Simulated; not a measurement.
[closo-1-(vinyl)B5H4]2- (C₂H₇B₅²⁻), relaxed as a singlet with RKS B3LYP-D4/def2-SVPD, starting from the GFN2-xTB geometry. Force threshold 0.02 eV/Å.

A multiply charged anion in the gas phase is held together partly by the finite basis. The highest occupied level of the charge -2 singlet lies above zero (up to 4.04 eV). The electron is either unbound and held by the finite basis, or the level is raised by self-interaction error. Another isomer (singlet) lies 0.08 eV lower at PBE0-D4/def2-TZVPD; other spin states weren't run for this one.

Start:

```csv
atom,x (Å),y (Å),z (Å)
B1,-1.5448,-0.4969,0.0969
B2,-0.8179,0.7702,1.0967
B3,-0.0197,0.1031,-0.1707
B4,-1.5086,-0.6093,1.7330
B5,-0.0390,-0.9095,1.1646
C6,0.8132,0.5780,-1.3657
C7,2.1185,0.3469,-1.7177
H8,-2.4142,-0.8603,-0.7419
H9,-0.8423,1.9583,1.5207
H10,0.3034,1.2326,-2.1129
H11,2.7834,-0.2682,-1.1151
H12,2.6012,0.7646,-2.6190
H13,-2.2963,-0.9166,2.6937
H14,0.8632,-1.6930,1.5375
```

(1) Estimate the energy that the relaxation releases and the steps that it takes.

(2) Does the start keep its bonding?

(3) Predict the relaxed structure.

Results:

(1) 0.19 eV, in 11 steps; 36 s on 4 threads of Arm Neoverse V1 on a shared host. The force fell under the threshold at step 8, but the optimiser went on. No frequencies were taken in this run, so the end may be a saddle point.

(2) By distances, no bond broke or formed. The bond that changes most is B4–B5, from 1.60 to 1.67 Å (atoms count from 1).

(3) 
Cartesian coordinates in Å:
```
B -1.514 -0.546 0.099
B -0.850 0.775 1.118
B -0.003 0.135 -0.184
B -1.569 -0.603 1.788
B -0.048 -0.884 1.167
C 0.854 0.630 -1.374
C 2.127 0.320 -1.762
H -2.335 -0.938 -0.726
H -0.889 1.941 1.499
H 0.367 1.369 -2.044
H 2.735 -0.399 -1.197
H 2.598 0.769 -2.650
H -2.307 -0.932 2.698
H 0.834 -1.636 1.568
```
Bond lengths: 9 × B–B 1.67 to 1.84 Å; 1 × C–C 1.37 Å; 1 × B–C 1.55 Å; 4 × B–H 1.22 to 1.23 Å; 3 × C–H 1.10 to 1.11 Å.
